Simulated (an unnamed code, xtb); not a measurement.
One start relaxed at several levels (xtb for GFN2-xTB, else the unnamed code in def2-TZVP; correlated levels with the program's default frozen cores; the unnamed code runs unrestricted): Zn(OH) (intended: SMILES [OH][Zn]), all coordinates scaled by 1.25.

```xyz
3

Zn     0.6383    -1.6501    -0.1326
O      0.2022     0.5942    -0.1120
H     -0.8407     1.0559     0.2447
```
Charge 0, spin multiplicity 2.

Bonds are judged by distance (1.2 times the sum of covalent radii, 1.32 for bridging hydrogen, 1.5 where pieces are held stiffly; atoms across a flat four-ring of two O, N, S or halogen bridges, and doubly bridged s-block atoms, are not joined).

The multiplicity alone is fixed; the levels may sit in different spatial states.

```tsv
level	first stationary point	lowering from it (kcal/mol)	final structure	point group	O–Zn bonds (Å)	O–H bonds (Å)	lowest mode (cm⁻¹)	rough cost (core-s, shared machine)
GFN2-xTB	minimum	0.0	same bonds	Cs	1.822	0.956	369	-
HF	minimum	0.0	same bonds	Cs	1.815	0.939	596	10
MP2	minimum	0.0	same bonds	Cs	1.802	0.964	608	30
CCSD(T)	minimum	0.0	same bonds	Cs	1.815	0.964	597	1000
```

The multiplicity was held at 2; other spin states were not compared, and one may lie lower.
GFN2-xTB: This xTB method has no spin polarisation; the multiplicity only sets the occupations.
HF: At the end point <S²> = 0.75.
MP2, CCSD(T): At the end point <S²> of the reference = 0.75.
MP2, CCSD(T): Frozen core orbitals: 6, fewer than the noble-gas cores hold.
